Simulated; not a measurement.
Values are calculated unless marked as measured or tabulated.
Problem. The table gives one normalised radial function P(r) = r R(r) of Sg11+ in [Rn] 5f9 (r in bohr). Level of theory: scalar-relativistic Kohn-Sham, PBE, spin-polarised, spherical densities, finite nucleus; open shells are filled with parallel spins first (spin-orbit coupling, left out, can overturn this in heavy ions); Fermi nuclear charge, rms radius 5.97 fm (estimated from 0.836 A^(1/3) + 0.57 fm) (a radial shooting solver on a logarithmic mesh with Libxc functionals).

| r | P |
|---|---|
| 0.0007237 | 0.0032 |
| 0.0008358 | 0.0039 |
| 0.0009653 | 0.0049 |
| 0.001115 | 0.0061 |
| 0.001277 | 0.0075 |
| 0.001475 | 0.0094 |
| 0.001703 | 0.0117 |
| 0.001967 | 0.0146 |
| 0.002254 | 0.0179 |
| 0.002603 | 0.0222 |
| 0.003006 | 0.0274 |
| 0.003472 | 0.0338 |
| 0.003977 | 0.0412 |
| 0.004593 | 0.0505 |
| 0.005305 | 0.0617 |
| 0.006127 | 0.0749 |
| 0.007019 | 0.0894 |
| 0.008106 | 0.1070 |
| 0.009362 | 0.1268 |
| 0.01081 | 0.1486 |
| 0.01249 | 0.1716 |
| 0.01431 | 0.1934 |
| 0.01652 | 0.2149 |
| 0.01908 | 0.2325 |
| 0.02204 | 0.2427 |
| 0.02525 | 0.2422 |
| 0.02916 | 0.2268 |
| 0.03367 | 0.1923 |
| 0.03889 | 0.1357 |
| 0.04455 | 0.0619 |
| 0.05145 | -0.0341 |
| 0.05942 | -0.1391 |
| 0.06862 | -0.2377 |
| 0.07862 | -0.3059 |
| 0.0908 | -0.3299 |
| 0.1049 | -0.2859 |
| 0.1211 | -0.1671 |
| 0.1387 | 0.0016 |
| 0.1602 | 0.2046 |
| 0.1851 | 0.3765 |
| 0.2137 | 0.4540 |
| 0.2468 | 0.3908 |
| 0.2828 | 0.1961 |
| 0.3266 | -0.1076 |
| 0.3771 | -0.4180 |
| 0.4356 | -0.6202 |
| 0.499 | -0.6281 |
| 0.5763 | -0.4134 |
| 0.6656 | -0.0179 |
| 0.7686 | 0.4467 |
| 0.8806 | 0.8312 |
| 1.017 | 1.0825 |
| 1.175 | 1.1297 |
| 1.356 | 0.9937 |
| 1.554 | 0.7627 |
| 1.795 | 0.4958 |
| 2.073 | 0.2738 |
| 2.394 | 0.1260 |
| 2.743 | 0.0501 |
| 3.167 | 0.0150 |
| 3.658 | 0.0035 |

Which n and l does it have? It may be an empty orbital.

Solution. n = 6, l = 1: the number of nodes gives n - l - 1 = 4, the rise at small r (about r^(l+1), flatter next to the nucleus through relativity) gives l, and the extent must fit the shell. The curve is that of 6p down; the table hardly tells the two spins apart. 6p down: eigenvalue -203.76 eV, 4 radial nodes at r = 0.0490, 0.139, 0.311, 0.669 bohr, <r> = 1.19 bohr, 90 % of the charge inside 1.66 bohr.

The calculation behind this took 0.34 s (wall time) on one thread (processor not recorded).
